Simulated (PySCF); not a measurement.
BF₃H₂O, neutral, multiplicity 1. Atoms are numbered in the order given.

```xyz
7

B     -0.2865     0.0393     0.0000
F     -0.3172     0.7524    -1.1491
F     -0.3172     0.7524     1.1491
F     -0.9115    -1.1433     0.0000
O      1.4554    -0.4299     0.0000
H      1.8516    -0.0055     0.7782
H      1.8516    -0.0055    -0.7782
```
Charge 0, spin multiplicity 1.

Geometry optimised at B3LYP-D3(BJ)/def2-SVP.

The numbers are results of CAM-B3LYP/def2-TZVP (PySCF), not measurements.

Atomic charges (e):

```
atom  Löwdin    IAO  meta-Löwdin
----  ------  -----  -----------
B1         ?   0.87         0.78
F2         ?  -0.39        -0.36
F3         ?  -0.39        -0.36
F4         ?  -0.37        -0.33
O5         ?  -0.53        -0.49
H6         ?   0.40         0.38
H7         ?   0.40         0.38
```

Question: Some entries are withheld; supply them. (An estimate is asked for; the answer gives what the named calculation found.)

Answer: 
- B1, Löwdin: -1.35
- F2, Löwdin: 0.27
- F3, Löwdin: 0.27
- F4, Löwdin: 0.30
- O5, Löwdin: 0.09
- H6, Löwdin: 0.21
- H7, Löwdin: 0.21

Löwdin charges depend strongly on the basis set. The negative boron and positive fluorine and oxygen are an artefact of this partitioning in def2-TZVP; the IAO and meta-Löwdin charges show the real polarity of the bonds.

Question: Give the Mayer and Wiberg (Löwdin basis) orders of the bonds. (Estimate from the structure and the level; the computed values follow.)

Answer: 
```csv
bond,Mayer,Wiberg
B1–F2,1.13,1.99
B1–F3,1.13,1.99
B1–F4,1.20,2.05
B1–O5,0.43,0.82
O5–H6,0.86,0.99
O5–H7,0.86,0.99
```

The Wiberg orders in the Löwdin basis are likewise inflated at boron in this basis set: values near 2 do not mean B–F double bonds.
